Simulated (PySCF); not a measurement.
Job file and geometry (Å, from GFN2-xTB) of an NMR shielding run on SMILES BPB(Cl)PB(C)C, C2H10B3ClP2, GIAO PBE0/pcSseg-1 NMR shielding, non-relativistic, gas phase (PySCF); density fitting, a coarse starting grid and PySCF grid level 2 are the driver's defaults:

```
$ OMP_NUM_THREADS=1 python probes_run.py task.json out

{"job": {"kind": "nmr", "xc": "PBE0", "basis": "pcSseg-1"}, "charge": 0, "multiplicity": 1}
B      4.400281     0.172698    -0.486690
P      2.792952    -0.630374    -0.697092
B      1.301584     0.361349    -0.209254
Cl     1.290581     2.028809    -0.664084
P     -0.108005    -0.351886     0.769727
B     -1.734797    -0.028305    -0.087209
C     -2.693651    -1.239227    -0.406181
C     -2.181977     1.453710    -0.373781
H      4.504525     1.298467    -0.784359
H      5.324916    -0.462419    -0.162705
H      2.716765    -1.807813     0.013128
H      0.105772    -1.708600     0.604867
H     -2.783026    -1.361820    -1.486169
H     -2.360253    -2.192376     0.000150
H     -3.704879    -1.056232    -0.045407
H     -2.426139     1.946589     0.568722
H     -3.061729     1.527965    -1.008978
H     -1.391681     2.055781    -0.821102
```

Question: What does the program print?

Answer: 
```
coarse grid: 16504 points
cycle   1  E = -1298.9512833483  dE =  7.343e-01  |g| = 4.510e-01  |ddm| = 3.787e+00
cycle   2  E = -1298.9377581658  dE =  1.353e-02  |g| = 5.032e-01  |ddm| = 9.500e-01
cycle   3  E = -1299.0082178511  dE = -7.046e-02  |g| = 6.507e-02  |ddm| = 5.817e-01
cycle   4  E = -1299.0093496505  dE = -1.132e-03  |g| = 3.368e-02  |ddm| = 1.281e-01
cycle   5  E = -1299.0096982994  dE = -3.486e-04  |g| = 6.913e-03  |ddm| = 4.541e-02
cycle   6  E = -1299.0097121518  dE = -1.385e-05  |g| = 2.056e-03  |ddm| = 1.142e-02
cycle   7  E = -1299.0097131808  dE = -1.029e-06  |g| = 5.346e-04  |ddm| = 2.937e-03
final grid: 145360 points
cycle   8  E = -1299.0504376229  dE = -4.653e-05  |g| = 8.583e-03  |ddm| = 3.265e-02
cycle   9  E = -1299.0504313714  dE =  6.251e-06  |g| = 9.599e-03  |ddm| = 1.627e-02
cycle  10  E = -1299.0504566796  dE = -2.531e-05  |g| = 5.895e-04  |ddm| = 9.990e-03
cycle  11  E = -1299.0504567891  dE = -1.095e-07  |g| = 1.957e-04  |ddm| = 1.280e-03
cycle  12  E = -1299.0504568010  dE = -1.188e-08  |g| = 5.185e-05  |ddm| = 3.233e-04
cycle  13  E = -1299.0504568016  dE = -6.171e-10  |g| = 2.419e-05  |ddm| = 8.574e-05
converged SCF energy = -1299.0504568016

GIAO shielding tensors (ppm)
atom      isotropic    diamagn.    paramagn.     s11        s22        s33       span
  0 B       28.945     196.123    -167.178    -55.900     -2.383    145.118    201.018
  1 P      355.702     971.486    -615.784    157.347    421.195    488.564    331.217
  2 B       34.023     196.837    -162.814    -24.294     18.701    107.661    131.954
  3 Cl     712.190    1150.879    -438.689    441.386    577.910   1117.273    675.888
  4 P      394.365     972.143    -577.778    242.325    412.711    528.059    285.734
  5 B       14.322     192.565    -178.243    -42.948    -34.049    119.963    162.911
  6 C      167.872     251.962     -84.089    150.578    167.788    185.251     34.672
  7 C      171.727     252.907     -81.180    148.313    180.118    186.750     38.437
  8 H       23.856      29.379      -5.524     15.752     26.338     29.477     13.725
  9 H       23.862      28.143      -4.281     16.786     26.717     28.083     11.297
 10 H       27.000      32.379      -5.378     22.119     27.589     31.294      9.175
 11 H       27.856      34.705      -6.849     22.817     28.915     31.837      9.019
 12 H       30.598      29.990       0.608     27.520     28.586     35.688      8.168
 13 H       30.474      31.778      -1.304     25.907     30.827     34.687      8.780
 14 H       30.400      28.632       1.768     26.270     28.779     36.152      9.882
 15 H       30.806      30.312       0.494     26.420     28.997     37.001     10.581
 16 H       30.534      29.877       0.657     26.441     29.276     35.886      9.446
 17 H       29.588      32.444      -2.856     23.662     29.021     36.081     12.418
```

Size and cost of the density-fitted run: 207 basis functions, 28 s wall time on 1 thread of an Intel Xeon 6975P-C, shared host; peak memory 0.86 GiB.
